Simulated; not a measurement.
Results of a calculation; reference values are marked as such.
Valence configurations of Db III (all share [Rn]). Level of theory: scalar-relativistic Kohn-Sham, PBEsol, spin-polarised, spherical densities, point nucleus; open shells are filled with parallel spins first (spin-orbit coupling, left out, can overturn this in heavy ions) (a radial shooting solver on a logarithmic mesh with Libxc functionals). Energies are relative to 5f14 6d2 7s1; eigenvalues in eV for spin up.

valence	E (eV)	moment (Bohr magnetons)	e(5f)	e(6d)	e(7p)	e(7s)
5f14 6d1 7s2	-0.479	1	-42.946	-20.203	-	-21.902
5f14 6d2 7s1	0.000	3	-41.049	-19.510	-	-21.635
5f14 6d2.5 7s0.5	1.086	3	-40.145	-18.951	-	-21.185
5f14 6d3	2.226	3	-39.257	-18.394	-	-
5f14 6d1 7s1 7p1	6.738	3	-44.785	-21.972	-14.797	-23.572
5f14 6d2 7p1	8.449	3	-42.933	-20.865	-14.229	-
5f13.5 6d2 7s1 7p0.5	14.681	4	-45.941	-21.649	-14.248	-23.116
5f13 6d3 7s1	23.070	5	-47.050	-21.204	-	-22.557
5f13 6d2 7s2	23.945	3	-49.094	-22.067	-	-22.939
5f13 6d2 7s1 7p1	31.133	5	-50.887	-23.789	-15.219	-24.541

NIST lists [Rn] 5f14 6d2 7s1 as the ground configuration; this level of theory puts 5f14 6d1 7s2 lower, by 0.479 eV. The energies are those of spherical high-spin densities, not of single terms.

Time and hardware: 10 timed runs behind this took 0.54 to 0.58 s of wall time each (median 0.55 s), on one thread (processor not recorded).
